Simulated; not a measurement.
Trial structure: TeH2, start shape: bent 150.

```xyz
3

Te     0.0000     0.0000    -0.3053
H      1.7092     0.0000     0.1527
H     -1.7092     0.0000     0.1527
```
Charge 0, spin multiplicity 1.

Question: What does the optimisation end at, by frozen-core CCSD(T)/def2-TZVP with def2 ECPs, restricted?

Answer: After 8 energy evaluations the energy has fallen by 192.7 kJ/mol and the intended bonds are there, in a shape that is bent, 90°. The end point (C2v): minimum.

Final geometry:
```xyz
3

Te     0.0000     0.0000    -0.7753
H      1.1723     0.0000     0.3877
H     -1.1723     0.0000     0.3877
```

Frozen orbitals beyond the core potentials: 4. Bonds are judged by distance (1.2 times the sum of covalent radii, 1.32 for bridging hydrogen, 1.5 where pieces are held stiffly; atoms across a flat four-ring of two O, N, S or halogen bridges, and doubly bridged s-block atoms, are not joined).
